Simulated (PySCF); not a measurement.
PySCF input for C₂H₉NOSi₂, SMILES [SiH3]/N=C\CO[SiH3], PBE0/def2-TZVP. Coordinates come from a r2SCAN-D4/def2-SVP optimisation. The structure was generated by enumeration; whether it is a known compound was not checked. The values are those of a single conformer.

```python
import numpy as np
from pyscf import gto, scf, dft, lo
from pyscf.data import radii
from pyscf.prop.polarizability import rks as pol

mol = gto.M(
    atom='''
    Si   -2.68588689   -0.17152404    0.93716045
    N    -1.70360443    0.69371451   -0.21809936
    C    -0.58319357    0.46240432   -0.75885283
    C     0.30512936   -0.75333599   -0.57355536
    O     1.64252933   -0.48899782   -0.92576558
    Si    2.71491135    0.30685587    0.08246347
    H    -2.07669989   -1.39346178    1.56718291
    H    -3.92585553   -0.58805533    0.22132049
    H    -3.03594158    0.78702089    2.02261816
    H    -0.16469879    1.18900108   -1.49167188
    H     0.21015931   -1.14498097    0.45975810
    H    -0.06909598   -1.54848575   -1.24749524
    H     2.26364556    1.70554833    0.36146401
    H     2.82641832   -0.41826613    1.38653973
    H     4.01910772    0.31860489   -0.62718190
    ''',
    basis='def2-TZVP',
    charge=0,
    spin=0,
    max_memory=1600,
    verbose=4,
)
mf = dft.RKS(mol, xc='pbe0').density_fit(auxbasis='def2-universal-jkfit')
mf.grids.level = 3
mf.conv_tol = 1e-10
mf.max_cycle = 100
mf.kernel()
mf.analyze()

# [left out here: the lines that compute and print the populations, bond orders and multipoles]
```

It prints:

```
[...]
MO #238 energy= 6.23172584307371   occ= 0
MO #239 energy= 6.24321686811229   occ= 0
MO #240 energy= 6.53674140677774   occ= 0
MO #241 energy= 6.56595980605761   occ= 0
MO #242 energy= 6.65790492981179   occ= 0
MO #243 energy= 6.66394993726773   occ= 0
MO #244 energy= 6.85752776117024   occ= 0
MO #245 energy= 7.03435738911229   occ= 0
MO #246 energy= 7.12916300574674   occ= 0
MO #247 energy= 11.0981029085178   occ= 0
MO #248 energy= 11.1259974305671   occ= 0
MO #249 energy= 22.5044443719955   occ= 0
MO #250 energy= 22.7680408931989   occ= 0
MO #251 energy= 32.2930794278213   occ= 0
MO #252 energy= 43.9934510087398   occ= 0
 ** Mulliken pop on meta-lowdin orthogonal AOs  **
 ** Mulliken pop  **
pop of  0 Si 1s           1.99999
pop of  0 Si 2s           1.99971
pop of  0 Si 3s           1.05148
pop of  0 Si 4s           0.00453
pop of  0 Si 5s           0.00020
pop of  0 Si 2px          1.99989
pop of  0 Si 2py          1.99988
pop of  0 Si 2pz          1.99988
pop of  0 Si 3px          0.75368
pop of  0 Si 3py          0.78858
pop of  0 Si 3pz          0.73890
pop of  0 Si 4px          0.00865
pop of  0 Si 4py          0.01148
pop of  0 Si 4pz          0.01048
pop of  0 Si 5px          0.00068
pop of  0 Si 5py          0.00066
pop of  0 Si 5pz          0.00072
pop of  0 Si 6px          0.00005
pop of  0 Si 6py          0.00005
pop of  0 Si 6pz          0.00006
pop of  0 Si 3dxy         0.00725
pop of  0 Si 3dyz         0.01150
pop of  0 Si 3dz^2        0.00574
pop of  0 Si 3dxz         0.00922
pop of  0 Si 3dx2-y2      0.01021
pop of  0 Si 4dxy         0.00123
pop of  0 Si 4dyz         0.00248
pop of  0 Si 4dz^2        0.00040
pop of  0 Si 4dxz         0.00165
pop of  0 Si 4dx2-y2      0.00135
pop of  0 Si 4f-3         0.00019
pop of  0 Si 4f-2         0.00090
pop of  0 Si 4f-1         0.00034
pop of  0 Si 4f+0         0.00011
pop of  0 Si 4f+1         0.00016
pop of  0 Si 4f+2         0.00090
pop of  0 Si 4f+3         0.00026
pop of  1 N 1s            1.99993
pop of  1 N 2s            1.39029
pop of  1 N 3s            0.00614
pop of  1 N 4s            0.00158
pop of  1 N 5s            0.00013
pop of  1 N 2px           1.27874
pop of  1 N 2py           1.52265
pop of  1 N 2pz           1.23954
pop of  1 N 3px           0.00454
pop of  1 N 3py           0.01137
pop of  1 N 3pz           0.00413
pop of  1 N 4px           0.00046
pop of  1 N 4py           0.00065
pop of  1 N 4pz           0.00067
pop of  1 N 3dxy          0.00180
pop of  1 N 3dyz          0.00273
pop of  1 N 3dz^2         0.00066
pop of  1 N 3dxz          0.00257
pop of  1 N 3dx2-y2       0.00284
pop of  1 N 4dxy          0.00025
pop of  1 N 4dyz          0.00038
pop of  1 N 4dz^2         0.00023
pop of  1 N 4dxz          0.00026
pop of  1 N 4dx2-y2       0.00013
pop of  1 N 4f-3          0.00020
pop of  1 N 4f-2          0.00042
pop of  1 N 4f-1          0.00005
pop of  1 N 4f+0          0.00020
pop of  1 N 4f+1          0.00032
pop of  1 N 4f+2          0.00049
pop of  1 N 4f+3          0.00029
pop of  2 C 1s            1.99991
pop of  2 C 2s            1.00631
pop of  2 C 3s            0.00447
pop of  2 C 4s            0.00092
pop of  2 C 5s            0.00018
pop of  2 C 2px           0.94511
pop of  2 C 2py           0.99685
pop of  2 C 2pz           0.93778
pop of  2 C 3px           0.00754
pop of  2 C 3py           0.00579
pop of  2 C 3pz           0.00304
pop of  2 C 4px           0.00125
pop of  2 C 4py           0.00035
pop of  2 C 4pz           0.00081
pop of  2 C 3dxy          0.00294
pop of  2 C 3dyz          0.00162
pop of  2 C 3dz^2         0.00163
pop of  2 C 3dxz          0.00259
pop of  2 C 3dx2-y2       0.00183
pop of  2 C 4dxy          0.00029
pop of  2 C 4dyz          0.00018
pop of  2 C 4dz^2         0.00013
pop of  2 C 4dxz          0.00016
pop of  2 C 4dx2-y2       0.00036
pop of  2 C 4f-3          0.00028
pop of  2 C 4f-2          0.00046
pop of  2 C 4f-1          0.00031
pop of  2 C 4f+0          0.00033
pop of  2 C 4f+1          0.00029
pop of  2 C 4f+2          0.00040
pop of  2 C 4f+3          0.00052
pop of  3 C 1s            1.99991
pop of  3 C 2s            1.00312
pop of  3 C 3s            0.00301
pop of  3 C 4s            0.00099
pop of  3 C 5s            0.00009
pop of  3 C 2px           0.80280
pop of  3 C 2py           1.07190
pop of  3 C 2pz           1.11720
pop of  3 C 3px           0.00468
pop of  3 C 3py           0.00370
pop of  3 C 3pz           0.00388
pop of  3 C 4px           0.00061
pop of  3 C 4py           0.00058
pop of  3 C 4pz           0.00051
pop of  3 C 3dxy          0.00387
pop of  3 C 3dyz          0.00097
pop of  3 C 3dz^2         0.00196
pop of  3 C 3dxz          0.00273
pop of  3 C 3dx2-y2       0.00168
pop of  3 C 4dxy          0.00011
pop of  3 C 4dyz          0.00033
pop of  3 C 4dz^2         0.00024
pop of  3 C 4dxz          0.00027
pop of  3 C 4dx2-y2       0.00030
pop of  3 C 4f-3          0.00021
pop of  3 C 4f-2          0.00010
pop of  3 C 4f-1          0.00061
pop of  3 C 4f+0          0.00046
pop of  3 C 4f+1          0.00009
pop of  3 C 4f+2          0.00004
pop of  3 C 4f+3          0.00060
pop of  4 O 1s            1.99995
pop of  4 O 2s            1.62040
pop of  4 O 3s            0.00273
pop of  4 O 4s            0.00088
pop of  4 O 5s            0.00008
pop of  4 O 2px           1.38310
pop of  4 O 2py           1.79946
pop of  4 O 2pz           1.77750
pop of  4 O 3px           0.00303
pop of  4 O 3py           0.00624
pop of  4 O 3pz           0.00478
pop of  4 O 4px           0.00058
pop of  4 O 4py           0.00084
pop of  4 O 4pz           0.00115
pop of  4 O 3dxy          0.00082
pop of  4 O 3dyz          0.00281
pop of  4 O 3dz^2         0.00215
pop of  4 O 3dxz          0.00263
pop of  4 O 3dx2-y2       0.00141
pop of  4 O 4dxy          0.00016
pop of  4 O 4dyz          0.00037
pop of  4 O 4dz^2         0.00021
pop of  4 O 4dxz          0.00028
pop of  4 O 4dx2-y2       0.00012
pop of  4 O 4f-3          0.00022
pop of  4 O 4f-2          0.00017
pop of  4 O 4f-1          0.00005
pop of  4 O 4f+0          0.00008
pop of  4 O 4f+1          0.00010
pop of  4 O 4f+2          0.00014
pop of  4 O 4f+3          0.00027
pop of  5 Si 1s           1.99999
pop of  5 Si 2s           1.99971
pop of  5 Si 3s           1.03800
pop of  5 Si 4s           0.00494
pop of  5 Si 5s           0.00024
pop of  5 Si 2px          1.99988
pop of  5 Si 2py          1.99989
pop of  5 Si 2pz          1.99989
pop of  5 Si 3px          0.67640
pop of  5 Si 3py          0.75718
pop of  5 Si 3pz          0.70797
pop of  5 Si 4px          0.00905
pop of  5 Si 4py          0.01139
pop of  5 Si 4pz          0.01202
pop of  5 Si 5px          0.00085
pop of  5 Si 5py          0.00070
pop of  5 Si 5pz          0.00096
pop of  5 Si 6px          0.00007
pop of  5 Si 6py          0.00005
pop of  5 Si 6pz          0.00007
pop of  5 Si 3dxy         0.00660
pop of  5 Si 3dyz         0.00796
pop of  5 Si 3dz^2        0.01017
pop of  5 Si 3dxz         0.00918
pop of  5 Si 3dx2-y2      0.01269
pop of  5 Si 4dxy         0.00103
pop of  5 Si 4dyz         0.00173
pop of  5 Si 4dz^2        0.00172
pop of  5 Si 4dxz         0.00182
pop of  5 Si 4dx2-y2      0.00253
pop of  5 Si 4f-3         0.00039
pop of  5 Si 4f-2         0.00028
pop of  5 Si 4f-1         0.00053
pop of  5 Si 4f+0         0.00033
pop of  5 Si 4f+1         0.00031
pop of  5 Si 4f+2         0.00072
pop of  5 Si 4f+3         0.00040
pop of  6 H 1s            1.11672
pop of  6 H 2s            0.00334
pop of  6 H 3s            0.00175
pop of  6 H 2px           0.00093
pop of  6 H 2py           0.00272
pop of  6 H 2pz           0.00073
pop of  7 H 1s            1.08112
pop of  7 H 2s            0.00353
pop of  7 H 3s            0.00072
pop of  7 H 2px           0.00272
pop of  7 H 2py           0.00031
pop of  7 H 2pz           0.00115
pop of  8 H 1s            1.08317
pop of  8 H 2s            0.00358
pop of  8 H 3s            0.00080
pop of  8 H 2px           0.00024
pop of  8 H 2py           0.00197
pop of  8 H 2pz           0.00208
pop of  9 H 1s            0.87991
pop of  9 H 2s            0.00577
pop of  9 H 3s            0.00306
pop of  9 H 2px           0.00022
pop of  9 H 2py           0.00070
pop of  9 H 2pz           0.00047
pop of  10 H 1s           0.87916
pop of  10 H 2s           0.00385
pop of  10 H 3s           0.00253
pop of  10 H 2px          0.00021
pop of  10 H 2py          0.00028
pop of  10 H 2pz          0.00081
pop of  11 H 1s           0.85185
pop of  11 H 2s           0.00532
pop of  11 H 3s           0.00267
pop of  11 H 2px          0.00021
pop of  11 H 2py          0.00057
pop of  11 H 2pz          0.00041
pop of  12 H 1s           1.10311
pop of  12 H 2s           0.00348
pop of  12 H 3s           0.00122
pop of  12 H 2px          0.00067
pop of  12 H 2py          0.00383
pop of  12 H 2pz          0.00017
pop of  13 H 1s           1.10392
pop of  13 H 2s           0.00350
pop of  13 H 3s           0.00117
pop of  13 H 2px          0.00011
pop of  13 H 2py          0.00126
pop of  13 H 2pz          0.00318
pop of  14 H 1s           1.07921
pop of  14 H 2s           0.00408
pop of  14 H 3s           0.00054
pop of  14 H 2px          0.00320
pop of  14 H 2py          0.00005
pop of  14 H 2pz          0.00118
 [note: PySCF takes these on meta-Lowdin orbitals]
 ** Mulliken atomic charges  **
charge of    0Si =      0.57655
charge of    1N =     -0.47463
charge of    2C =      0.07537
charge of    3C =     -0.02755
charge of    4O =     -0.61270
charge of    5Si =      0.72239
charge of    6H =     -0.12619
charge of    7H =     -0.08954
charge of    8H =     -0.09184
charge of    9H =      0.10987
charge of   10H =      0.11317
charge of   11H =      0.13896
charge of   12H =     -0.11248
charge of   13H =     -0.11315
charge of   14H =     -0.08825
Dipole moment(X, Y, Z, Debye):  0.91183, -0.79908,  0.29956
Mulliken charges [ 0.2206 -0.2701 -0.0643 -0.0205 -0.3569  0.2789 -0.0469 -0.0217 -0.0214
  0.1224  0.1239  0.1309 -0.025  -0.0327 -0.0172] spin [0. 0. 0. 0. 0. 0. 0. 0. 0. 0. 0. 0. 0. 0. 0.]
lowdin charges [ 0.1833 -0.011  -0.2389 -0.3402  0.0597  0.1709 -0.0498 -0.0343 -0.0354
  0.1378  0.1346  0.1465 -0.0422 -0.044  -0.0369] spin [0. 0. 0. 0. 0. 0. 0. 0. 0. 0. 0. 0. 0. 0. 0.]
meta_lowdin charges [ 0.5765 -0.4746  0.0754 -0.0275 -0.6127  0.7224 -0.1262 -0.0895 -0.0918
  0.1099  0.1132  0.139  -0.1125 -0.1131 -0.0883] spin [0. 0. 0. 0. 0. 0. 0. 0. 0. 0. 0. 0. 0. 0. 0.]
IAO charges [ 0.7336 -0.5447  0.0649 -0.0906 -0.6445  0.8587 -0.1602 -0.1211 -0.1236
  0.1369  0.1389  0.1695 -0.1483 -0.1484 -0.1211] spin [0. 0. 0. 0. 0. 0. 0. 0. 0. 0. 0. 0. 0. 0. 0.]
bond order Si1-N2: Mayer 1.130, Wiberg (Lowdin) 1.378
bond order Si1-C3: Mayer 0.072, Wiberg (Lowdin) 0.300
bond order N2-C3: Mayer 1.962, Wiberg (Lowdin) 2.345
bond order N2-C4: Mayer -0.005, Wiberg (Lowdin) 0.185
bond order C3-C4: Mayer 0.966, Wiberg (Lowdin) 1.236
bond order C3-O5: Mayer 0.017, Wiberg (Lowdin) 0.118
bond order C4-O5: Mayer 0.979, Wiberg (Lowdin) 1.507
bond order C4-Si6: Mayer 0.046, Wiberg (Lowdin) 0.201
bond order O5-Si6: Mayer 1.132, Wiberg (Lowdin) 1.534
bond order Si1-H7: Mayer 0.920, Wiberg (Lowdin) 0.954
bond order Si1-H8: Mayer 0.949, Wiberg (Lowdin) 0.956
bond order Si1-H9: Mayer 0.951, Wiberg (Lowdin) 0.959
bond order C3-H10: Mayer 0.939, Wiberg (Lowdin) 0.840
bond order C4-H11: Mayer 0.954, Wiberg (Lowdin) 0.854
bond order C4-H12: Mayer 0.925, Wiberg (Lowdin) 0.851
bond order Si6-H13: Mayer 0.939, Wiberg (Lowdin) 0.963
bond order Si6-H14: Mayer 0.940, Wiberg (Lowdin) 0.964
bond order Si6-H15: Mayer 0.957, Wiberg (Lowdin) 0.969
dipole / D [ 0.9118 -0.7991  0.2996] traceless quadrupole (Buckingham) / D A [[-1.4059  5.1127  1.5434]
 [ 5.1127  0.2463  0.1593]
 [ 1.5434  0.1593  1.1596]]
ESP charges [ 0.3894 -0.5867  0.4104 -0.0772 -0.3672  0.3845 -0.1164 -0.0582 -0.0495
  0.0302  0.1244  0.1153 -0.0748 -0.0729 -0.0512]
Isotropic polarizability 88.1551562775
Polarizability anisotropy 31.9091387398
```

The calculation finished and met its thresholds. The polarizabilities are in bohr³. The anisotropy that PySCF prints here uses only the diagonal elements of the tensor in the input frame. The off-diagonal elements are not negligible (xz = −11.85 bohr³), so the rotationally invariant anisotropy is larger.
